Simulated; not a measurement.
Results of a calculation; reference values are marked as such.
All-electron atom: Cn I in [Rn] 5f14 6d9 7s2 7p1 (a chosen configuration; the ground configuration is not known). Code: a radial shooting solver on a logarithmic mesh with Libxc functionals. Model: Dirac Kohn-Sham, BLYP, spin-unpolarised, spherical densities, point nucleus; open shells fill j = l - 1/2 first.

Unscreened Slater integrals over Kohn-Sham orbitals (hartree). Large and small components are both included. Empty in this configuration: 7p3/2.

integral            value
F0(7p1/2,7p1/2)   0.28627
F0(7p1/2,6d5/2)   0.34660
G3(7p1/2,6d5/2)  0.076287
F0(7p1/2,7s1/2)   0.32227
G1(7p1/2,7s1/2)   0.20251
F0(7p1/2,6d3/2)   0.35191
G1(7p1/2,6d3/2)  0.091977
F0(7p1/2,7p3/2)   0.21996
G2(7p1/2,7p3/2)  0.090107
F0(6d5/2,6d5/2)   0.51042
F2(6d5/2,6d5/2)   0.26733
F4(6d5/2,6d5/2)   0.17775
F0(6d5/2,7s1/2)   0.42348
G2(6d5/2,7s1/2)   0.15791
F0(6d5/2,6d3/2)   0.53089
F2(6d5/2,6d3/2)   0.27790
G2(6d5/2,6d3/2)   0.27617
G4(6d5/2,6d3/2)   0.18423
F0(6d5/2,7p3/2)   0.24131
F2(6d5/2,7p3/2)  0.064768
G1(6d5/2,7p3/2)  0.029838
G3(6d5/2,7p3/2)  0.022170
F0(7s1/2,7s1/2)   0.37781
F0(7s1/2,6d3/2)   0.43358
G2(7s1/2,6d3/2)   0.13975
F0(7s1/2,7p3/2)   0.23397
G1(7s1/2,7p3/2)  0.078632
F0(6d3/2,6d3/2)   0.55422
F2(6d3/2,6d3/2)   0.29255
F0(6d3/2,7p3/2)   0.24296
F2(6d3/2,7p3/2)  0.058831
G1(6d3/2,7p3/2)  0.021110
G3(6d3/2,7p3/2)  0.016859
F0(7p3/2,7p3/2)   0.18608
F2(7p3/2,7p3/2)  0.094413

Time and hardware: the calculation behind this took 0.29 s of wall time on one thread (processor not recorded).
